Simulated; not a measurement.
Lr II, 102 electrons, occupied as [Rn] 5f14 7s1.5 6f0.5 (fractional occupations, a model configuration). All-electron calculation, scalar-relativistic Kohn-Sham, BP86, spin-polarised, spherical densities, finite nucleus; open shells are filled with parallel spins first (spin-orbit coupling, left out, can overturn this in heavy ions); Fermi nuclear charge, rms radius 5.95 fm (estimated from 0.836 A^(1/3) + 0.57 fm). Program: a radial shooting solver on a logarithmic mesh with Libxc functionals.

Local quantities along the radius. ELF = 1/(1 + alpha^2) is the electron localisation function; alpha = (tau - tau_W)/tau_unif compares the Pauli kinetic energy density with that of the uniform gas (summed over spins). tau is taken from the large components.

r (bohr),ELF,alpha
0.0006945,1.000,0.01554
0.0008282,1.000,0.01713
0.0009876,1.000,0.01908
0.001168,1.000,0.02141
0.001393,0.999,0.02450
0.001661,0.999,0.02851
0.001981,0.999,0.03382
0.002362,0.998,0.04103
0.002816,0.997,0.05109
0.003358,0.996,0.06554
0.004005,0.992,0.08699
0.004775,0.986,0.1199
0.005649,0.972,0.1693
0.006736,0.940,0.2528
0.008032,0.867,0.3908
0.009578,0.727,0.6126
0.01142,0.536,0.9299
0.01362,0.385,1.265
0.01624,0.335,1.408
0.01937,0.394,1.239
0.02309,0.537,0.9281
0.02732,0.674,0.6953
0.03257,0.746,0.5836
0.03884,0.726,0.6149
0.04632,0.596,0.8235
0.05523,0.412,1.194
0.06586,0.352,1.357
0.07853,0.476,1.050
0.09364,0.649,0.7351
0.1117,0.695,0.6625
0.1321,0.569,0.8710
0.1575,0.355,1.348
0.1878,0.374,1.293
0.224,0.600,0.8163
0.2671,0.710,0.6385
0.3185,0.622,0.7799
0.3797,0.367,1.315
0.4528,0.313,1.480
0.54,0.543,0.9176
0.6387,0.641,0.7489
0.7616,0.575,0.8594
0.9082,0.485,1.031
1.083,0.470,1.062
1.291,0.502,0.9960
1.54,0.486,1.029
1.836,0.373,1.298
2.19,0.222,1.874
2.611,0.158,2.310
3.089,0.218,1.894
3.683,0.357,1.341
4.392,0.157,2.318
5.237,0.011,9.446
6.245,0.003,17.50
7.446,0.006,13.17
8.879,0.009,10.42
10.59,0.009,10.23
12.63,0.006,12.72
14.94,0.002,20.40
17.81,0.000,45.88
21.24,0.000,145.2

On this mesh the ELF has minima near r = 0.016, 0.066, 0.16, 0.45, 2.6 bohr, which separate the shells, and maxima near 0.033 (0.75), 0.11 (0.69), 0.27 (0.71), 0.64 (0.64), 1.3 (0.50), 3.7 (0.36).

The calculation behind this took 0.4 s of wall time on one thread (processor not recorded).
